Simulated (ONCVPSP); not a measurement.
**Pseudopotential generation for Hg: ONCV, LDA (Perdew-Zunger), scalar-relativistic.**

The input file (ONCVPSP 4.0.1):

```
# ATOM AND REFERENCE CONFIGURATION
# atsym  z   nc   nv     iexc    psfile
  Hg 80.00   13    1        3      upf
#
#   n    l    f
    1    0    2.00
    2    0    2.00
    2    1    6.00
    3    0    2.00
    3    1    6.00
    3    2   10.00
    4    0    2.00
    4    1    6.00
    4    2   10.00
    4    3   14.00
    5    0    2.00
    5    1    6.00
    5    2   10.00
    6    0    2.00
#
# PSEUDOPOTENTIAL AND OPTIMIZATION
# lmax
    1
#
#   l,   rc,      ep,       ncon, nbas, qcut
    0    2.40    0.00    5    9    3.50
    1    2.15    0.24    4    9    3.20
#
# LOCAL POTENTIAL
# lloc, lpopt,  rc(5),   dvloc0
    4    3    1.70    0.00
#
# VANDERBILT-KLEINMAN-BYLANDER PROJECTORs
# l, nproj, debl
    0    2    2.60
    1    3    1.80
#
# MODEL CORE CHARGE
# icmod, fcfact, rcfact
    3    2.50    1.65
#
# LOG DERIVATIVE ANALYSIS
# epsh1, epsh2, depsh
   -2.00    5.00    0.02
#
# OUTPUT GRID
# rlmax, drl
    6.00    0.01
#
# TEST CONFIGURATIONS
# ncnf
    4
# nvcnf
#   n    l    f
    1
    6    0    1.00
#
    1
    6    0    1.50
#
    2
    6    0    1.00
    6    1    1.00
#
    2
    6    0    0.00
    6    1    1.00
#
```

Command:

```bash
oncvpsp.x < Hg.dat > Hg.out
```

Resulting log (shortened: citation, most of the input echo, consistency checks and plot data are left out):

```
ONCVPSP  (Optimized Norm-Conservinng Vanderbilt PSeudopotential)
scalar-relativistic version 4.0.1

#   n    l    f        energy (Ha)
    1    0    2.00    -3.0546725E+03
    2    0    2.00    -5.4143269E+02
    2    1    6.00    -4.6700705E+02
    3    0    2.00    -1.2847140E+02
    3    1    6.00    -1.0697498E+02
    3    2   10.00    -8.4339185E+01
    4    0    2.00    -2.8221965E+01
    4    1    6.00    -2.1173320E+01
    4    2   10.00    -1.2814246E+01
    4    3   14.00    -3.5402334E+00
    5    0    2.00    -4.3569966E+00
    5    1    6.00    -2.4533781E+00
    5    2   10.00    -3.7000232E-01
    6    0    2.00    -2.6219451E-01

Reference configufation results
  iterations    27
  all-electron total energy (Ha)   -1.96119834D+04

Begin loop to  construct optimized pseudo wave functions
and semi-local pseudopoentials for all angular momenta

   Wellstate for l =  0  n =  8
     eigenvalue =   2.3378
     asymptotic potential =   2.8378
     half-point radius =  4.0112

Calculating optimized projector #   1

 for l=   0

    Fraction of norm inside rc  0.444969
    Optimizing pswf for qcut=   3.50 a_B^-1,  ecut=   6.12 Ha
    Residual kinetic energy error=  3.05D-04 Ha
 ERROR pspot:  first pseudo wave function has node,          program will stop
 ERROR pspot: try changing psp parameters for this l
```

The run stopped because the optimised pseudo-wave of the first projector has a node, so the radial equation cannot be inverted for a potential.

The run took about 0.3 s on one core of a shared server CPU.
